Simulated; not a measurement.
Polarisabilities and homonuclear dispersion coefficients (atomic units). Method: scalar-relativistic Kohn-Sham, LB94 model potential, spin-polarised, spherical densities, finite nucleus; open shells are filled with parallel spins first (spin-orbit coupling, left out, can overturn this in heavy ions); Fermi nuclear charge, rms radius of each element as measured or else 0.836 A^(1/3) + 0.57 fm; computed with a radial shooting solver on a logarithmic mesh with Libxc functionals. Response by self-consistent Sternheimer equations with the Hartree and adiabatic LDA kernel, the relativistic mass of each level held fixed and spin-orbit coupling left out. For heavy and open-shell atoms this level of theory can miss by tens of per cent. "Uncoupled" leaves out the induced potential. Quadrupole and octupole values are given only where no p, d or f shell is open.

\begin{tabular}{lrrrrrrrr}
species & configuration & alpha1 (bohr^3) & alpha1, uncoupled & alpha2 (bohr^5) & alpha3 (bohr^7) & C6 & C8 & recommended alpha1 \\ \hline
Te3+ & [Kr] 4d10 5s2 5p1 & 9.531 & 16.75 & - & - & 49.36 & - & - \\
Md & [Rn] 5f13 7s2 & 76.09 & 131.9 & - & - & 918.1 & - & 109 +/- 20 \\
Hf & [Xe] 4f14 5d2 6s2 & 74.10 & 145.1 & - & - & 882.5 & - & 103 +/- 6 \\
Nb3+ & [Kr] 4d2 & 5.827 & 8.319 & - & - & 25.47 & - & - \\
Tm & [Xe] 4f13 6s2 & 100.5 & 177.9 & - & - & 1239 & - & 144 +/- 15 \\
Pa2+ & [Rn] 5f2 6d1 & 19.75 & 31.56 & - & - & 153.7 & - & - \\
Cu2+ & [Ar] 3d9 & 2.768 & 3.518 & - & - & 7.571 & - & - \\
B3+ & [He] & 0.02018 & 0.02107 & 0.003628 & 0.001633 & 0.002699 & 0.002731 & - \\
\end{tabular}

Recommended values: Schwerdtfeger and Nagle, table of static dipole polarisabilities (2023 update), measured or computed.

Run times: 8 timed runs behind this needed 0.09 to 2.2 s of wall time each (median 1.4 s), on one thread (processor not recorded).
